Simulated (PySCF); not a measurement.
Method: delta-SCF UKS SCAN, pcX-2 on the ionised atom, pcseg-1 elsewhere, spin-free X2C (PySCF). Geometries: GFN2-xTB; isolated species, one conformer each. Values against the vacuum level.

Question: Rank by computed C 1s binding energy, lowest first.
A. C1 in `[CH2:1]=[C:2]1[CH2:3][SiH2:4][S:5]1`
B. C2 in `[CH:1]#[C:2][Si@@H:3]([F:4])[S:5][CH3:6]`
C. C2 in `[F:1][CH2:2][C:3]1=[CH:4][SiH2:5][S:6]1`
D. C4 in `[F:1][Si@H:2]1[CH:3]=[CH:4][S:5][CH2:6]1`

Answer: A (289.50 eV), B (290.58 eV), D (291.36 eV), C (293.42 eV).

From the lowest up, the atoms are bonded to: C (double bond) and 2 H (289.50); C (triple bond) and Si (290.58); S, C (double bond) and H (291.36); F, C and 2 H (293.42).

Question: Rank by computed S 1s binding energy, lowest first.
A. Sulfur in `Clc1nccs1`
B. Sulfur in `C=C1C[SiH2]S1`
C. Sulfur in `F[Si@H]1C=CSC1`
D. Sulfur in `C#C[Si@@H](F)SC`

Answer: B (2476.46 eV), D (2476.83 eV), C (2477.39 eV), A (2478.55 eV).

The highest is bonded to 2 C (aromatic in the SMILES), the lowest to C and Si; the range is 2.09 eV.

Question: Rank by computed Si 1s binding energy, lowest first.
A. Silicon in `C#C[Si@@H](F)SC`
B. Silicon in `S1C(=C[SiH2]1)CF`
C. Silicon in `F[Si@H]1C=CSC1`
D. Silicon in `C=C1C[SiH2]S1`

Answer: D (1846.96 eV), B (1847.25 eV), C (1847.64 eV), A (1848.43 eV).

From the lowest up, the atoms are bonded to: S, C and 2 H (1846.96); S, C and 2 H (1847.25); F, 2 C and H (1847.64); F, S, C and H (1848.43).

2 of these hole states are spin-contaminated (⟨S²⟩ up to 0.88, against 0.75; counted from 0.85) and less certain.

Timing: 5 timed runs behind this (inputs of 8 to 11 atoms) took 32 s to 2.2 min of wall time each (median 2 min), on one thread of Arm Neoverse N1 (where recorded). Some hosts were shared with other jobs, which can slow a run.
